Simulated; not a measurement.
Reactions of CH$_{5}$AlClFSi (`FC[SiH2][AlH][Cl]`).

Program: an electronic-structure code. Geometries: PBE0-D4/def2-TZVP. ΔE: electronic, gas phase. CCSD(T)/CBS is the MP2 limit (def2-TZVPP, def2-QZVPP) plus CCSD(T) − MP2 in def2-TZVPP, frozen cores. This one scheme is used for every species, atoms too. Functionals use def2-TZVPP. Open shells (•) are unrestricted, without spin–orbit coupling. Spin–orbit coupling would lower the free atoms: a little for Al, C, Cl, F, Si. For Ga outer-core shells are correlated without core-valence functions, so the limit isn't a true one: a few kJ/mol of doubt a bond, and 10 to 20 or more in all where bonds break to atoms. Scalar relativity is left out up to krypton. One conformer a species, not always the lowest. Close contacts that the SMILES don't draw, and that count in the energies: Al···F 2.02 Å in `FC[SiH2][AlH][Cl]`; O···B 1.68 Å in `BCO`.

```csv
reaction,MP2/CBS(def2) (eV),ωB97M-V (eV),HF/CBS(def2) (eV),ωB97X-V (eV)
`FC[SiH2][AlH][Cl]` + `O[SiH3]` → `FC[SiH2]O[SiH3]` + `[AlH2][Cl]`,-0.90,-0.85,-1.28,-0.84
`FC[SiH2][AlH][Cl]` + `[CH3][GaH2]` → `[CH3][GaH][CH2]F` + `[SiH3][AlH][Cl]`,0.24,0.33,0.17,0.27
`FC[SiH2][AlH][Cl]` + HCl → `[Cl][AlH][Cl]` + `FC[SiH3]`,-1.49,-1.40,-1.75,-1.39
`FC[SiH2][AlH][Cl]` → Al• + C• + Cl• + F• + 5 H• + Si•,33.81,33.44,24.92,33.58
`FC[SiH2][AlH][Cl]` + H₂ → `[SiH3][AlH][Cl]` + `CF`,-0.13,-0.13,-0.61,-0.20
`FC[SiH2][AlH][Cl]` + H–F → `F[SiH2][AlH][Cl]` + `CF`,-1.12,-1.09,-1.61,-1.16
`FC[SiH2][AlH][Cl]` + `N=C=O` → `O=C=[N][AlH][Cl]` + `FC[SiH3]`,-1.30,-1.20,-1.65,-1.20
`FC[SiH2][AlH][Cl]` → `F[SiH2][AlH][Cl]` + `[CH2]` (triplet),2.84,2.95,1.06,3.00
`FC[SiH2][AlH][Cl]` + `BCO` → `BC[O][AlH][Cl]` + `FC[SiH3]`,-1.18,-1.13,-1.76,-1.14
`FC[SiH2][AlH][Cl]` + CH₃OH → `CO[SiH2]CF` + `[AlH2][Cl]`,-0.72,-0.68,-1.03,-0.67
```

Problem. Give the CCSD(T)/CBS values in the same order. (An estimate is asked.)

Solution. Computed: -0.83, 0.24, -1.38, 33.40, -0.18, -1.12, -1.20, 2.80, -1.13, -0.64 eV.

Largest T1 diagnostic: 0.018, for Al•.

Wall times of runs on species here (2 to 12 atoms): PBE0-D4/def2-TZVPP single point (21 runs), 0.05 to 3.6 s each; wB97X-V/def2-TZVPP single point (21 runs), 0.15 to 11 s each; CCSD(T)/def2-QZVPP single point (9 runs), 0.15 to 87 s each; PBE0-D4/def2-TZVP relaxation (21 runs), 0.15 to 66 s each; MP2/def2-QZVPP single point (12 runs), 4.3 to 28 s each; PBE0-D4/def2-TZVP vibrational analysis (16 runs), 0.15 s to 1.9 min each. They ran on 2 to 4 threads of various AMD EPYC, Arm Neoverse and Intel Xeon processors (where recorded). Some hosts were shared, and the program was a development build.
